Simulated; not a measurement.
Reactions of AlBH₅NO, SMILES `OB[NH][AlH2]`.

Program: an electronic-structure code. Geometries: PBE0-D4/def2-TZVP. ΔE: electronic, gas phase. CCSD(T)/CBS is the MP2 limit (def2-TZVPP, def2-QZVPP) plus CCSD(T) − MP2 in def2-TZVPP, frozen cores. This one scheme is used for every species. Functionals use def2-TZVPP. Each species was taken in one conformer, which may not be the lowest.

```tsv
reaction	ωB97M-V (kJ/mol)	CCSD/CBS(def2) (kJ/mol)	B2PLYP (kJ/mol)
`OB[NH][AlH2]` + `CC[SiH3]` → `[AlH2][CH2][SiH3]` + `CNBO`	98	101	100
`OB[NH][AlH2]` + `[SiH3]N[SiH3]` → `OBN([SiH3])[SiH3]` + `[NH2][AlH2]`	-10	-10	-7
`OB[NH][AlH2]` + ethanol → `CCOBO` + `[NH2][AlH2]`	-40	-40	-43
`OB[NH][AlH2]` + `F[SiH2][AlH2]` → `OB[SiH](F)[AlH2]` + `[NH2][AlH2]`	127	126	127
`OB[NH][AlH2]` + `COB(C)F` → `COB(F)[CH2][AlH2]` + `NBO`	66	70	72
`OB[NH][AlH2]` + `BN` → `B[NH][AlH2]` + `NBO`	5	4	4
`OB[NH][AlH2]` + ethanol → `CC[O][AlH2]` + `NBO`	-54	-54	-58
`OB[NH][AlH2]` + `OC[SiH](F)F` → `F[SiH](F)C[O][AlH2]` + `NBO`	-56	-57	-60
`OB[NH][AlH2]` + `N[Si]1(Cl)CO1` → `[AlH2][NH][Si]1(Cl)CO1` + `NBO`	-21	-20	-20
`OB[NH][AlH2]` + `CC(=N)S` → `CC(=N)SBO` + `[NH2][AlH2]`	38	39	37
```

Q: Give the CCSD(T)/CBS values in the same order. (Best estimate.)

A: Computed: 101, -11, -39, 124, 69, 5, -52, -55, -20, 36 kJ/mol.

Largest T1 diagnostic: 0.014, for `OB[SiH](F)[AlH2]`.

Wall-clock times of runs on species here (6 to 13 atoms): PBE0-D4/def2-TZVPP single point (23 runs), 0.65 to 4.4 s each on 2 to 4 threads; CCSD(T)/def2-TZVPP single point (23 runs), 2.1 s to 18 min each on 2 to 4 threads, plus one NVIDIA H100 GPU for one of the runs. They ran on various AMD EPYC, Arm Neoverse and Intel Xeon processors (where recorded). Some hosts and some GPUs were shared with other jobs. The program was a development build.
